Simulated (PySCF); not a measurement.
PySCF input (CCSD(T)/cc-pVDZ):

```python
from pyscf import gto, scf, mp, cc as ccmod

mol = gto.M(
    atom='''
    N    -0.00000000   -0.00000000   -1.05712003
    P     0.00000000    0.00000000    0.49332268
    ''',
    basis='cc-pvdz',
    charge=-1,
    spin=1,
    symmetry='C2v',
    verbose=4,
)

mf = scf.UHF(mol)
mf.conv_tol = 1e-10
mf.max_cycle = 100
mf.kernel()
mp2 = mp.MP2(mf, frozen=6).run()
cc = ccmod.CCSD(mf, frozen=6)
cc.max_cycle = 100
cc.kernel()
et = cc.ccsd_t()
print(f'E(CCSD(T)) = {cc.e_tot + et:.9f}')
```

Output:

```
PySCF version 2.14.0

[INPUT] verbose = 4
[INPUT] num. atoms = 2
[INPUT] num. electrons = 23
[INPUT] charge = -1
[INPUT] spin (= nelec alpha-beta = 2S) = 1
[INPUT] symmetry C2v subgroup None
[INPUT] Mole.unit = angstrom
[INPUT] Symbol           X                Y                Z      unit          X                Y                Z       unit  Magmom
[INPUT]  1 N      0.000000000000   0.000000000000  -1.057120030000 AA    0.000000000000   0.000000000000  -1.997667337492 Bohr   0.0
[INPUT]  2 P      0.000000000000   0.000000000000   0.493322680000 AA    0.000000000000   0.000000000000   0.932244756236 Bohr   0.0

nuclear repulsion = 35.837252668691
point group symmetry = Coov, use subgroup C2v
symmetry origin: [ 0.00000000e+00  0.00000000e+00 -8.58966474e-10]
symmetry axis x: [1. 0. 0.]
symmetry axis y: [0. 1. 0.]
symmetry axis z: [0. 0. 1.]
num. orbitals of irrep A1 = 16
num. orbitals of irrep A2 = 2
num. orbitals of irrep B1 = 7
num. orbitals of irrep B2 = 7
number of shells = 10
number of NR pGTOs = 67
number of NR cGTOs = 32
basis = cc-pvdz
ecp = {}

******** <class 'pyscf.scf.uhf_symm.SymAdaptedUHF'> ********
method = SymAdaptedUHF
initial guess = minao
damping factor = 0
level_shift factor = 0
DIIS = <class 'pyscf.scf.diis.CDIIS'>
diis_start_cycle = 1
diis_space = 8
diis_damp = 0
SCF conv_tol = 1e-10
SCF conv_tol_grad = None
SCF max_cycles = 100
direct_scf = True
direct_scf_tol = 1e-13
number electrons alpha = 12  beta = 11
Freeze 0 electrons in irreps []
    23 free electrons in irreps A1 A2 B1 B2
Set gradient conv threshold to 1e-05
init E= -394.938759044879
alpha HOMO (B1) = -0.0421112480125712  LUMO (B2) = -0.0421112480125725
beta  HOMO (A1) = -0.313458184740153  LUMO (B2) = -0.0421112480125725

WARN: HOMO -0.0421112480125712 >= LUMO -0.0421112480125725

WARN: alpha-B1 HOMO -0.0421112480125712 > system LUMO -0.0421112480125725

WARN: alpha-B2 LUMO -0.0421112480125725 < system HOMO -0.0421112480125712

WARN: beta-B1 LUMO -0.0421112480125712 < system HOMO -0.0421112480125712

WARN: beta-B2 LUMO -0.0421112480125725 < system HOMO -0.0421112480125712

cycle= 1 E= -395.053193883157  delta_E= -0.114  |g|= 0.288  |ddm|= 1.25
alpha HOMO (B1) = 0.0615910907570707  LUMO (B2) = 0.364320254761122
beta  HOMO (B1) = -0.0376405694232762  LUMO (B2) = 0.37877007574963
  HOMO = 0.0615910907571  LUMO = 0.364320254761  gap/eV = 8.23768
cycle= 2 E= -395.066816870362  delta_E= -0.0136  |g|= 0.292  |ddm|= 0.425
alpha HOMO (B1) = 0.0147003329554929  LUMO (B2) = 0.334933373319377
beta  HOMO (B1) = -0.0849292763369389  LUMO (B2) = 0.349655891016877
  HOMO = 0.0147003329555  LUMO = 0.334933373319  gap/eV = 8.71398
cycle= 3 E= -395.108593046137  delta_E= -0.0418  |g|= 0.037  |ddm|= 0.211
alpha HOMO (B1) = -0.0013074564274671  LUMO (B2) = 0.333433091454741
beta  HOMO (B1) = -0.0919382669288682  LUMO (B2) = 0.348057995639159
  HOMO = -0.00130745642747  LUMO = 0.333433091455  gap/eV = 9.10875
cycle= 4 E= -395.110757213646  delta_E= -0.00216  |g|= 0.0173  |ddm|= 0.0682
alpha HOMO (B1) = -0.000663510207099982  LUMO (B2) = 0.335191854758915
beta  HOMO (B1) = -0.0875180440943115  LUMO (B2) = 0.351101068317877
  HOMO = -0.0006635102071  LUMO = 0.335191854759  gap/eV = 9.13909
cycle= 5 E= -395.111288626185  delta_E= -0.000531  |g|= 0.00882  |ddm|= 0.0365
alpha HOMO (B1) = -0.00160448853189132  LUMO (B2) = 0.3332019137065
beta  HOMO (B1) = -0.0869214140607775  LUMO (B2) = 0.350964539319105
  HOMO = -0.00160448853189  LUMO = 0.333201913707  gap/eV = 9.11055
cycle= 6 E= -395.111576320168  delta_E= -0.000288  |g|= 0.00657  |ddm|= 0.0257
alpha HOMO (B1) = -0.00114495642528611  LUMO (B2) = 0.332385261370081
beta  HOMO (B1) = -0.0860374293061295  LUMO (B2) = 0.351557881646356
  HOMO = -0.00114495642529  LUMO = 0.33238526137  gap/eV = 9.07582
cycle= 7 E= -395.111763260773  delta_E= -0.000187  |g|= 0.00664  |ddm|= 0.0151
alpha HOMO (B1) = -0.00144037477931569  LUMO (B2) = 0.333866548402907
beta  HOMO (B1) = -0.0868219660558434  LUMO (B2) = 0.351006465332551
  HOMO = -0.00144037477932  LUMO = 0.333866548403  gap/eV = 9.12417
cycle= 8 E= -395.111526482039  delta_E= 0.000237  |g|= 0.00604  |ddm|= 0.0189
alpha HOMO (B1) = -0.00210399021560503  LUMO (B2) = 0.337787041758361
beta  HOMO (B1) = -0.0889347503101567  LUMO (B2) = 0.34892020474807
  HOMO = -0.00210399021561  LUMO = 0.337787041758  gap/eV = 9.24891
cycle= 9 E= -395.111107190508  delta_E= 0.000419  |g|= 0.00447  |ddm|= 0.0477
alpha HOMO (B1) = -0.0017274389671984  LUMO (B2) = 0.33769537080664
beta  HOMO (B1) = -0.0876143570304087  LUMO (B2) = 0.347078457293522
  HOMO = -0.0017274389672  LUMO = 0.337695370807  gap/eV = 9.23617
cycle= 10 E= -395.111115912886  delta_E= -8.72e-06  |g|= 0.00328  |ddm|= 0.0257
alpha HOMO (B1) = -0.00131587023578472  LUMO (B2) = 0.338324672621587
beta  HOMO (B1) = -0.0859801590538747  LUMO (B2) = 0.34551437916073
  HOMO = -0.00131587023578  LUMO = 0.338324672622  gap/eV = 9.24209
cycle= 11 E= -395.111208148653  delta_E= -9.22e-05  |g|= 0.00168  |ddm|= 0.0298
alpha HOMO (B1) = -0.000827442789046451  LUMO (B2) = 0.33875615218516
beta  HOMO (B1) = -0.084471389077089  LUMO (B2) = 0.344584474036995
  HOMO = -0.000827442789046  LUMO = 0.338756152185  gap/eV = 9.24054
cycle= 12 E= -395.111232361179  delta_E= -2.42e-05  |g|= 0.000622  |ddm|= 0.0186
alpha HOMO (B1) = -0.000779872078938038  LUMO (B2) = 0.338864647252151
beta  HOMO (B1) = -0.0840788144962445  LUMO (B2) = 0.344109242234169
  HOMO = -0.000779872078938  LUMO = 0.338864647252  gap/eV = 9.24220
cycle= 13 E= -395.111233482019  delta_E= -1.12e-06  |g|= 0.000232  |ddm|= 0.00463
alpha HOMO (B1) = -0.000740386839707341  LUMO (B2) = 0.338932031178443
beta  HOMO (B1) = -0.0841125334553916  LUMO (B2) = 0.344055854397306
  HOMO = -0.000740386839707  LUMO = 0.338932031178  gap/eV = 9.24296
cycle= 14 E= -395.111233684786  delta_E= -2.03e-07  |g|= 6.14e-05  |ddm|= 0.00172
alpha HOMO (B1) = -0.000741820527395021  LUMO (B2) = 0.338902762866276
beta  HOMO (B1) = -0.084066386290607  LUMO (B2) = 0.344048274540903
  HOMO = -0.000741820527395  LUMO = 0.338902762866  gap/eV = 9.24220
cycle= 15 E= -395.11123369251  delta_E= -7.72e-09  |g|= 2.23e-05  |ddm|= 0.000268
alpha HOMO (B1) = -0.000737162580156436  LUMO (B2) = 0.338907497928699
beta  HOMO (B1) = -0.0840723504984786  LUMO (B2) = 0.344053810043575
  HOMO = -0.000737162580156  LUMO = 0.338907497929  gap/eV = 9.24220
cycle= 16 E= -395.11123369321  delta_E= -7e-10  |g|= 8.8e-06  |ddm|= 7.11e-05
alpha HOMO (B1) = -0.000736179890505451  LUMO (B2) = 0.338904102495106
beta  HOMO (B1) = -0.0840715333188604  LUMO (B2) = 0.344053697440621
  HOMO = -0.000736179890505  LUMO = 0.338904102495  gap/eV = 9.24208
cycle= 17 E= -395.111233693261  delta_E= -5.02e-11  |g|= 2.28e-06  |ddm|= 3.78e-05
alpha HOMO (B1) = -0.000735968526763831  LUMO (B2) = 0.338904094641042
beta  HOMO (B1) = -0.084071615707257  LUMO (B2) = 0.344053581109454
  HOMO = -0.000735968526764  LUMO = 0.338904094641  gap/eV = 9.24208
Extra cycle  E= -395.111233693266  delta_E= -5.29e-12  |g|= 1.54e-06  |ddm|= 3.82e-06
converged SCF energy = -395.111233693266  <S^2> = 0.78361028  2S+1 = 2.0333325

******** <class 'pyscf.mp.ump2.UMP2'> ********
nocc = (np.int64(6), np.int64(5)), nmo = (26, 26)
frozen orbitals 6
E(UMP2) = -395.380995714221  E_corr = -0.269762020955412
E(SCS-UMP2) = -395.371353670936  E_corr = -0.260119977670294
E_corr(same-spin) = -0.0733782086263861
E_corr(oppo-spin) = -0.196383812329026

******** <class 'pyscf.cc.uccsd.UCCSD'> ********
CC2 = 0
CCSD nocc = (np.int64(6), np.int64(5)), nmo = (26, 26)
frozen orbitals 6
max_cycle = 100
direct = 0
conv_tol = 1e-07
conv_tol_normt = 1e-06
diis_space = 6
diis_start_cycle = 0
diis_start_energy_diff = 1e+09
Init t2, MP2 energy = -0.269762059973028
Init E_corr(UCCSD) = -0.269762059975036
cycle = 1  E_corr(UCCSD) = -0.267114413290253  dE = 0.00264764668  norm(t1,t2) = 0.0983553
cycle = 2  E_corr(UCCSD) = -0.280325650451729  dE = -0.0132112372  norm(t1,t2) = 0.0336991
cycle = 3  E_corr(UCCSD) = -0.280425869678439  dE = -0.000100219227  norm(t1,t2) = 0.018953
cycle = 4  E_corr(UCCSD) = -0.283236698258039  dE = -0.00281082858  norm(t1,t2) = 0.0112446
cycle = 5  E_corr(UCCSD) = -0.282997332640634  dE = 0.000239365617  norm(t1,t2) = 0.00466543
cycle = 6  E_corr(UCCSD) = -0.282928613390237  dE = 6.87192504e-05  norm(t1,t2) = 0.00186972
cycle = 7  E_corr(UCCSD) = -0.28300296993658  dE = -7.43565463e-05  norm(t1,t2) = 0.000999652
cycle = 8  E_corr(UCCSD) = -0.282992887380247  dE = 1.00825563e-05  norm(t1,t2) = 0.000348568
cycle = 9  E_corr(UCCSD) = -0.282988058229617  dE = 4.82915063e-06  norm(t1,t2) = 0.000173422
cycle = 10  E_corr(UCCSD) = -0.282987782901937  dE = 2.7532768e-07  norm(t1,t2) = 7.07566e-05
cycle = 11  E_corr(UCCSD) = -0.282988514951124  dE = -7.32049186e-07  norm(t1,t2) = 3.01197e-05
cycle = 12  E_corr(UCCSD) = -0.282988412597764  dE = 1.02353359e-07  norm(t1,t2) = 1.23347e-05
cycle = 13  E_corr(UCCSD) = -0.282988024260219  dE = 3.88337546e-07  norm(t1,t2) = 4.34112e-06
cycle = 14  E_corr(UCCSD) = -0.282987906560656  dE = 1.17699563e-07  norm(t1,t2) = 1.93092e-06
cycle = 15  E_corr(UCCSD) = -0.282987868823023  dE = 3.77376324e-08  norm(t1,t2) = 1.01464e-06
cycle = 16  E_corr(UCCSD) = -0.282987886393685  dE = -1.75706623e-08  norm(t1,t2) = 3.6249e-07
UCCSD converged
E(UCCSD) = -395.3942215796595  E_corr = -0.2829878863936854
UCCSD(T) correction = -0.0130223102491968
E(CCSD(T)) = -395.407243890
```
